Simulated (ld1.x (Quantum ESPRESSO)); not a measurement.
# Transferability test, TM potential for Th

ld1.x (Quantum ESPRESSO) 7.5 input, shortened:

```
&input
   title='Th', zed=90., rel=2, dft='PZ', iswitch=3,
   config='[Rn] 5f0 6d2 7s0.5 7p0', rel_dist='average'
 /
 &inputp
   pseudotype=2, tm=.true., lloc=0,
   nlcc=.true., rcore=1.10
 /
4
6P  2  1   6.00   0.00  2.75  2.75  0.0
6D  3  2   2.00   0.00  3.80  3.80  0.0
5F  4  3   0.00   0.00  1.15  1.15  0.0
7S  1  0   0.50   0.00  3.15  3.15  0.0
 &test
   configts(1)='5f0 6p6 6d2 7s0.5 7p0'
 /
```

Open shells are filled in proportion to 2j + 1 (rel_dist='average').

Energies are relative to the spin-unpolarised reference configuration 5f0 6p6 6d2 7s0.5 7p0; without spin polarisation the order of configurations can differ from experiment. Not all tests gave a result: 1 of 7 tests not solved or not reliable. Left out of the table: 5f1 6p6 6d2 7s0 7p0 (solver errors, printed error -354 meV).

**Question.** Give the all-electron excitation energy and the error of the potential for: 5f0 6p6 6d2 7s2 7p0; 5f0 6p6 6d2 7s1 7p0; 5f0 6p6 6d2 7s0 7p0; 5f0 6p6 6d0 7s0 7p0; 5f0 6p6 6d1 7s2 7p0; 5f0 6p6 6d2.5 7s1.5 7p0.

**Answer.**

| valence configuration | charge | ΔE all-electron (eV) | error AE − PS (meV) |
| --- | --- | --- | --- |
| 5f0 6p6 6d2 7s2 7p0 | 0 | -12.629 | +0.2 |
| 5f0 6p6 6d2 7s1 7p0 | +1 | -5.537 | -0.1 |
| 5f0 6p6 6d2 7s0 7p0 | +2 | 6.931 | -1.0 |
| 5f0 6p6 6d0 7s0 7p0 | +4 | 53.194 | -80 |
| 5f0 6p6 6d1 7s2 7p0 | +1 | -6.290 | -29 |
| 5f0 6p6 6d2.5 7s1.5 7p0 | 0 | -11.924 | +2.2 |

These tests converged, but a pseudo level misses the all-electron one widely, so the file describes the atom poorly there or has found another state: 5f0 6p6 6d0 7s0 7p0: empty 7p by 2.6 eV.

Cost: the calculation behind this took 3.1 s of wall time on one thread (processor not recorded).
